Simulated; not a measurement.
Kr+, configuration [Ar] 3d10 4s2 4p5 (the NIST ground configuration).

Method: Dirac Kohn-Sham, PBEsol, spin-unpolarised, spherical densities, point nucleus; open shells are shared between the two j in proportion to 2j + 1; speed of light set to 411.108 atomic units (3 times the physical value, a model run); computed with a radial shooting solver on a logarithmic mesh with Libxc functionals.

Energy parts (hartree):
total: -2755.15341
kinetic: 2761.43889
electron-nucleus: -6581.16246
Hartree: 1157.74354
exchange-correlation: -93.17338

Orbitals (lengths in bohr, moments of r in powers of bohr; r(90%) holds 90 % of the orbital's charge):
orbital	occ.	eigenvalue (hartree)	r(90%)	<r>	<r^4>
1s1/2	2	-511.8708	0.0754	0.04237	0.00001471
2s1/2	2	-66.99480	0.289	0.1874	0.002939
2p1/2	2	-60.65475	0.263	0.1614	0.002022
2p3/2	4	-60.44300	0.264	0.1619	0.002040
3s1/2	2	-9.80446	0.803	0.5406	0.1782
3p1/2	2	-7.55319	0.829	0.5443	0.2019
3p3/2	4	-7.52220	0.831	0.5454	0.2035
3d3/2	4	-3.49410	0.906	0.5536	0.3015
3d5/2	6	-3.48874	0.906	0.5540	0.3024
4s1/2	2	-1.21714	2.31	1.563	12.20
4p1/2	1.66667	-0.72034	2.77	1.830	25.19
4p3/2	3.33333	-0.71749	2.77	1.834	25.41

The highest occupied level is 4p3/2 at -19.524 eV. The density falls to 0.001 e/bohr^3 at r = 3.73 bohr.

Run time: the calculation behind this needed 0.12 s on one thread (processor not recorded).
